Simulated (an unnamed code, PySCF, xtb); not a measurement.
Energy difference 2 R1 + 3 R2 → 9 P1, each structure at its B3LYP-D3(BJ)/def2-SVP stationary point, reached from a drawn start (curvature not checked).
R1, O9W3 (SMILES [O][W]1([O])[O][W]([O])([O])[O][W]([O])([O])[O]1) (charge 0, multiplicity 1):
```xyz
12

W     -1.706     1.147    -0.134
W      0.210    -1.358     1.534
W      1.496     0.211    -1.401
O     -1.946     2.680     0.581
O     -3.133     0.733    -0.980
O     -0.280    -2.995     1.504
O      0.907    -1.047     3.064
O      1.634    -0.658    -2.866
O      2.819     1.288    -1.303
O     -1.250    -0.177     1.170
O      1.425    -0.959     0.111
O     -0.176     1.134    -1.282
```
R2, F6W (SMILES [F][W]([F])([F])([F])([F])[F]) (charge 0, multiplicity 1):
| atom | x (Å) | y (Å) | z (Å) |
|---|---|---|---|
| W | 0.0000 | 0.0000 | 0.0000 |
| F | 1.6816 | -0.6731 | 0.3749 |
| F | -0.4502 | -0.1270 | 1.7896 |
| F | -0.6254 | -1.7183 | -0.2792 |
| F | 0.6253 | 1.7182 | 0.2796 |
| F | 0.4502 | 0.1273 | -1.7896 |
| F | -1.6816 | 0.6730 | -0.3755 |
P1, F2O2W (SMILES [O][W]([O])([F])[F]) (charge 0, multiplicity 1):
| atom | x (Å) | y (Å) | z (Å) |
|---|---|---|---|
| W | -0.0031 | 0.0080 | 0.0045 |
| O | -0.9698 | -1.2049 | -0.7004 |
| O | 1.6124 | -0.4663 | -0.2558 |
| F | -0.3304 | 0.0460 | 1.8418 |
| F | -0.3093 | 1.6172 | -0.8902 |

| level | reaction energy (kJ/mol) |
|---|---|
| GFN1-xTB | 1066.7 |
| GFN2-xTB | 1242.5 |
| HF/def2-SVP | 255.7 |
| HF/def2-TZVPP | 245.1 |
| SVWN5/def2-TZVPP | 496.5 |
| PBE-D3(BJ)/def2-TZVPP | 236.4 |
| BLYP/def2-TZVPP | 106.2 |
| BLYP-D4/def2-TZVPP | 235.2 |
| r2SCAN/def2-TZVPP | 317.6 |
| B3LYP-D4/def2-TZVPP | 273.8 |
| PBE0-D4/def2-TZVPP | 278.6 |
| M06-2X/def2-TZVPP | 284.7 |
| SCS-MP2/def2-QZVPP | 35.7 |
| CCSD(T)/def2-SVP | 176.8 |

P less R. No zero-point or thermal terms; singlets are restricted closed shells; no spin–orbit coupling. The spin states of the d-block species are the ones drawn and need not be the lowest.

Frozen-core correlation throughout.

Programs: unnamed code (Gaussian orbitals); PySCF for M06-2X and the D3/D4 terms; xtb for the GFN methods. Each number belongs to the level named beside it. Elements past Kr take the def2 small-core potentials, without spin–orbit coupling.

The unnamed code is a program for electronic structure.
